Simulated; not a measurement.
Task: All-electron atom: the neptunium ion Np88+ in [He] 2s2 2p1. Calculated with a radial shooting solver on a logarithmic mesh with Libxc functionals: scalar-relativistic Kohn-Sham, LDA (Slater exchange, VWN5 correlation), spin-polarised, spherical densities, finite nucleus; open shells are filled with parallel spins first (spin-orbit coupling, left out, can overturn this in heavy ions); Fermi nuclear charge, rms radius 5.7436 fm. Some entries of the table are withheld. Estimate them.

orbital,occ.,eigenvalue (Ry),r(max) (bohr)
1s up,1,-9614.906,(1)
1s down,1,-9612.603,(2)
2s up,1,-2407.366,0.04660
2s down,1,-2403.326,0.04662
2p up,1,(3),0.03949
2p down,0,(4),0.03952

Result: 
(1) 1s up r(max) (bohr): 0.007969
(2) 1s down r(max) (bohr): 0.007968
(3) 2p up eigenvalue (Ry): -2136.006
(4) 2p down eigenvalue (Ry): -2131.473

The calculation behind this took 0.06 s (wall time) on one thread (processor not recorded).
